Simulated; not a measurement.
The numbers below are computed, except where a source is named.
U, 92 electrons, occupied as [Rn] 5f3 7s2 7f1 (not the ground configuration). Code: a radial shooting solver on a logarithmic mesh with Libxc functionals. Model: scalar-relativistic Kohn-Sham, r2SCAN, spin-polarised, spherical densities, finite nucleus; open shells are filled with parallel spins first (spin-orbit coupling, left out, can overturn this in heavy ions); meta-GGA in the generalised Kohn-Sham scheme; Fermi nuclear charge, rms radius 5.8571 fm. Some entries of the table are withheld. Estimate them.

| orbital | occ. | eigenvalue (hartree) | <r> (bohr) | <1/r> (bohr^-1) |
|---|---|---|---|---|
| 1s down | 1 | -4265.017 | 0.01366 | 122.6 |
| 1s up | 1 | -4265.017 | 0.01366 | 122.6 |
| 2s down | 1 | -799.0261 | 0.05732 | 28.91 |
| 2s up | 1 | -799.0258 | 0.05732 | 28.91 |
| 2p down | 3 | -664.2130 | 0.05340 | 24.15 |
| 2p up | 3 | -664.2129 | 0.05340 | 24.15 |
| 3s up | 1 | -202.4711 | 0.1478 | 10.67 |
| 3s down | 1 | -202.4575 | 0.1478 | 10.67 |
| 3p up | 3 | -164.9044 | 0.1520 | 9.328 |
| 3p down | 3 | -164.8903 | 0.1520 | 9.328 |
| 3d up | 5 | -132.1295 | 0.1384 | 8.645 |
| 3d down | 5 | -132.1189 | 0.1384 | 8.645 |
| 4s up | 1 | -52.08409 | 0.3201 | 4.649 |
| 4s down | 1 | -52.07728 | 0.3202 | 4.648 |
| 4p up | 3 | -39.76515 | 0.3445 | 4.098 |
| 4p down | 3 | -39.76051 | 0.3446 | 4.097 |
| 4d up | 5 | -27.27055 | 0.3578 | 3.699 |
| 4d down | 5 | -27.26499 | 0.3578 | 3.698 |
| 4f up | 7 | -14.05109 | 0.3548 | 3.351 |
| 4f down | 7 | -14.03950 | 0.3547 | 3.351 |
| 5s up | 1 | -11.80116 | 0.6698 | 2.082 |
| 5s down | 1 | -11.76047 | 0.6685 | 2.088 |
| 5p up | 3 | -8.01448 | 0.7531 | 1.800 |
| 5p down | 3 | -7.95579 | 0.7512 | 1.806 |
| 5d up | 5 | -3.97065 | 0.8851 | 1.493 |
| 5d down | 5 | -3.89322 | 0.8827 | 1.499 |
| 6s up | 1 | -2.06113 | 1.472 | 0.8956 |
| 6s down | 1 | -1.98796 | 1.485 | 0.8863 |
| 6p up | 3 | -1.13103 | 1.797 | (1) |
| 6p down | 3 | -1.07712 | 1.820 | (2) |
| 5f up | 3 | -0.37335 | 1.440 | 0.9292 |
| 7s up | 1 | -0.32599 | 3.700 | 0.3389 |
| 7s down | 1 | -0.31378 | 3.806 | 0.3286 |
| 5f down | 0 | -0.29182 | 1.486 | 0.9126 |
| 7f up | 1 | -0.01285 | 29.20 | 0.04528 |

Answer. 
(1) 6p up <1/r> (bohr^-1): 0.7191
(2) 6p down <1/r> (bohr^-1): 0.7083

The calculation behind this needed 0.3 s of wall time on one thread (processor not recorded).
